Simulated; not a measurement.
Cn, 112 electrons, occupied as [Rn] 5f14 6d9.5 7s2 7d0.5 (fractional occupations, a model configuration). All-electron calculation, scalar-relativistic Kohn-Sham, LDA (Slater exchange, Perdew-Wang correlation), spin-polarised, spherical densities, point nucleus; open shells are filled with parallel spins first (spin-orbit coupling, left out, can overturn this in heavy ions). Program: a radial shooting solver on a logarithmic mesh with Libxc functionals.

Radial electron density D(r) = 4 pi r^2 rho(r):

r (bohr)  D(r) (e/bohr)    spin D(r)
0.002817          152.6  -0.00000544
0.00407           173.7   -0.0000134
0.00588           176.5   -0.0000320
0.008496          160.2   -0.0000637
0.01227           147.0   -0.0000540
0.01774           172.0     0.000357
0.02562           224.3      0.00255
0.03702           225.0      0.00949
0.05349           185.7       0.0209
0.07729           221.7       0.0199
0.1117            209.4    -0.000865
0.1613            160.1       0.0220
0.2331            176.4       0.0302
0.3368            88.17      0.00953
0.4866            76.20       0.0870
0.7031            50.82     -0.00696
1.016             25.24        0.220
1.468             12.92        0.391
2.121             5.168        0.190
3.064             1.284       0.0333
4.427            0.1344      0.00379
6.397           0.01181      0.00806
9.242           0.02266       0.0226
13.35           0.04009       0.0401
19.29           0.02459       0.0246
27.88          0.002646      0.00265

D(r) has 6 maxima, at r = 0.00513, 0.0308, 0.0907, 0.212, 0.491, 14.1 bohr, and minima at 0.0122, 0.0552, 0.154, 0.405, 6.66 bohr, inside which lie 1.78, 10.51, 30.17, 62.80, 111.51 electrons.

Time and hardware: the run behind this needed 0.63 s on one thread (processor not recorded).
